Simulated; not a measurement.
Q: Cf3+, 95 electrons, occupied as [Rn] 5f9. Method: scalar-relativistic Kohn-Sham, PBE, spin-polarised, spherical densities, point nucleus; open shells are filled with parallel spins first (spin-orbit coupling, left out, can overturn this in heavy ions); computed with a radial shooting solver on a logarithmic mesh with Libxc functionals. Some entries of the table are withheld. Estimate them.

| orbital | occ. | eigenvalue (hartree) | r(max) (bohr) | <1/r> (bohr^-1) |
|---|---|---|---|---|
| 1s down | 1 | -4992.978 | 0.007183 | 139.0 |
| 1s up | 1 | -4992.978 | 0.007183 | 139.0 |
| 2s up | 1 | -957.7193 | 0.04361 | 32.76 |
| 2s down | 1 | -957.7186 | 0.04361 | 32.76 |
| 2p up | 3 | -775.2531 | 0.03807 | 26.21 |
| 2p down | 3 | -775.2523 | 0.03807 | 26.21 |
| 3s up | 1 | -247.4169 | 0.1240 | 11.98 |
| 3s down | 1 | -247.3923 | 0.1240 | 11.98 |
| 3p up | 3 | -197.5697 | 0.1286 | 10.16 |
| 3p down | 3 | -197.5435 | 0.1286 | 10.16 |
| 3d up | 5 | -158.8376 | 0.1055 | 9.354 |
| 3d down | 5 | -158.8170 | 0.1055 | 9.355 |
| 4s up | 1 | -66.10394 | 0.2754 | 5.244 |
| 4s down | 1 | -66.08829 | 0.2754 | 5.243 |
| 4p up | 3 | -49.88418 | 0.2978 | 4.520 |
| 4p down | 3 | -49.87139 | 0.2978 | 4.520 |
| 4d up | 5 | -35.13873 | 0.3003 | 4.080 |
| 4d down | 5 | -35.12437 | 0.3003 | 4.080 |
| 4f up | 7 | -20.04150 | 0.2577 | 3.741 |
| 4f down | 7 | -20.01815 | 0.2577 | 3.742 |
| 5s up | 1 | -15.92502 | 0.5632 | 2.410 |
| 5s down | 1 | -15.85003 | 0.5625 | 2.416 |
| 5p up | 3 | -10.77705 | 0.6300 | 2.052 |
| 5p down | 3 | -10.68026 | 0.6290 | 2.058 |
| 5d up | 5 | -5.78967 | 0.7041 | 1.722 |
| 5d down | 5 | -5.67606 | 0.7024 | 1.727 |
| 6s up | 1 | -3.15887 | 1.179 | 1.036 |
| 6s down | 1 | -3.05817 | 1.182 | 1.026 |
| 6p up | 3 | -1.92042 | 1.420 | 0.8133 |
| 6p down | 3 | -1.84866 | 1.432 | 0.8001 |
| 5f up | 7 | -1.25404 | (1) | 1.185 |
| 5f down | 2 | -1.14359 | (2) | 1.170 |
| 7s up | 0 | (3) | 2.751 | 0.4236 |
| 6d up | 0 | -0.87283 | 1.965 | 0.5406 |
| 7s down | 0 | (4) | 2.789 | 0.4178 |
| 6d down | 0 | -0.83975 | 2.007 | 0.5254 |
| 7p up | 0 | -0.62636 | 3.464 | 0.3381 |
| 7p down | 0 | -0.61306 | 3.512 | 0.3338 |

A: 
(1) 5f up r(max) (bohr): 0.8648
(2) 5f down r(max) (bohr): 0.8639
(3) 7s up eigenvalue (hartree): -0.88791
(4) 7s down eigenvalue (hartree): -0.86846

Timing: the run behind this took 0.45 s of wall time on one thread (processor not recorded).
